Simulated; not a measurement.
Lu6+, configuration [Kr] 4d10 4f12 5s2 5p4 6p1 (not the ground configuration). All-electron calculation, Dirac Kohn-Sham, PBEsol, spin-unpolarised, spherical densities, finite nucleus; open shells are shared between the two j in proportion to 2j + 1; Fermi nuclear charge, rms radius 5.37 fm. Program: a radial shooting solver on a logarithmic mesh with Libxc functionals.

Unscreened Slater integrals over Kohn-Sham orbitals (eV). Large and small components are both included. Empty in this configuration: 5d3/2.

\begin{tabular}{lr}
integral & value \\ \hline
F0(6p3/2,6p3/2) & 9.3318 \\
F2(6p3/2,6p3/2) & 5.1276 \\
F0(6p3/2,6p1/2) & 9.5303 \\
G2(6p3/2,6p1/2) & 5.1623 \\
F0(6p3/2,4f7/2) & 12.327 \\
F2(6p3/2,4f7/2) & 2.0902 \\
G2(6p3/2,4f7/2) & 0.55703 \\
G4(6p3/2,4f7/2) & 0.52442 \\
F0(6p3/2,4f5/2) & 12.339 \\
F2(6p3/2,4f5/2) & 2.0671 \\
G2(6p3/2,4f5/2) & 0.54964 \\
G4(6p3/2,4f5/2) & 0.51740 \\
F0(6p3/2,5d3/2) & 11.025 \\
F2(6p3/2,5d3/2) & 4.2546 \\
G1(6p3/2,5d3/2) & 1.5256 \\
G3(6p3/2,5d3/2) & 1.4502 \\
F0(6p1/2,6p1/2) & 9.7509 \\
F0(6p1/2,4f7/2) & 12.827 \\
G4(6p1/2,4f7/2) & 0.57097 \\
F0(6p1/2,4f5/2) & 12.840 \\
G2(6p1/2,4f5/2) & 0.60194 \\
F0(6p1/2,5d3/2) & 11.417 \\
G1(6p1/2,5d3/2) & 1.9291 \\
F0(4f7/2,4f7/2) & 38.619 \\
F2(4f7/2,4f7/2) & 18.678 \\
F4(4f7/2,4f7/2) & 11.782 \\
F6(4f7/2,4f7/2) & 8.4942 \\
F0(4f7/2,4f5/2) & 38.858 \\
F2(4f7/2,4f5/2) & 18.794 \\
F4(4f7/2,4f5/2) & 11.855 \\
G2(4f7/2,4f5/2) & 18.731 \\
G4(4f7/2,4f5/2) & 11.817 \\
G6(4f7/2,4f5/2) & 8.5202 \\
F0(4f7/2,5d3/2) & 19.942 \\
F2(4f7/2,5d3/2) & 5.5553 \\
G3(4f7/2,5d3/2) & 2.0348 \\
G5(4f7/2,5d3/2) & 1.6018 \\
F0(4f5/2,4f5/2) & 39.102 \\
F2(4f5/2,4f5/2) & 18.914 \\
F4(4f5/2,4f5/2) & 11.932 \\
F0(4f5/2,5d3/2) & 19.975 \\
F2(4f5/2,5d3/2) & 5.4961 \\
G1(4f5/2,5d3/2) & 2.2141 \\
G3(4f5/2,5d3/2) & 1.9907 \\
F0(5d3/2,5d3/2) & 15.952 \\
F2(5d3/2,5d3/2) & 8.5756 \\
\end{tabular}

The calculation behind this needed 0.25 s on one thread (processor not recorded).
